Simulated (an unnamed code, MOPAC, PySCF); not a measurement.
Stepwise substitution at one centre (Ge OCH3-SH). Isolated molecules, 0 K electronic values unless said otherwise. One relaxed conformer stands for each flexible species; it need not be the lowest. Strings in code marks are SMILES.

Quantity: redistribution energy (mixed species minus the weighted end members), in kcal/mol. Semi-empirical values (MOPAC) are differences of heats of formation.

Level 1: B3LYP-D3(BJ)/def2-TZVP // PBE0-D4/def2-SVP (PySCF)
Level 2: PBE-D3(BJ)/def2-TZVP // PBE0-D4/def2-SVP (PySCF)
Level 3: frozen-core MP2/cc-pVDZ // PBE0-D4/def2-SVP (unnamed code)
Level 4: PM7 // PBE0-D4/def2-SVP (MOPAC)

```
species                                                 level 2  level 3  level 4
------------------------------------------------------  -------  -------  -------
2 of 4 OCH3 replaced by SH: `C[O][Ge]([O]C)([SH])[SH]`    -0.93    -0.45    -4.88
3 of 4 OCH3 replaced by SH: `C[O][Ge]([SH])([SH])[SH]`    -0.21     0.31    -3.82
1 of 4 OCH3 replaced by SH: `C[O][Ge]([O]C)([O]C)[SH]`    -0.46    -0.16    -4.42
```

**Question.** What does level 1 give for each, and how far do the other levels lie from it on average?

**Answer.** 
- 2 of 4 OCH3 replaced by SH: `C[O][Ge]([O]C)([SH])[SH]`: -0.20
- 3 of 4 OCH3 replaced by SH: `C[O][Ge]([SH])([SH])[SH]`: 0.52
- 1 of 4 OCH3 replaced by SH: `C[O][Ge]([O]C)([O]C)[SH]`: 0.12
Mean absolute difference from level 1, which has limits of its own, over these rows (drawn at random from the members that have all these levels): level 2 0.68 kcal/mol, level 3 0.25 kcal/mol, level 4 4.52 kcal/mol.
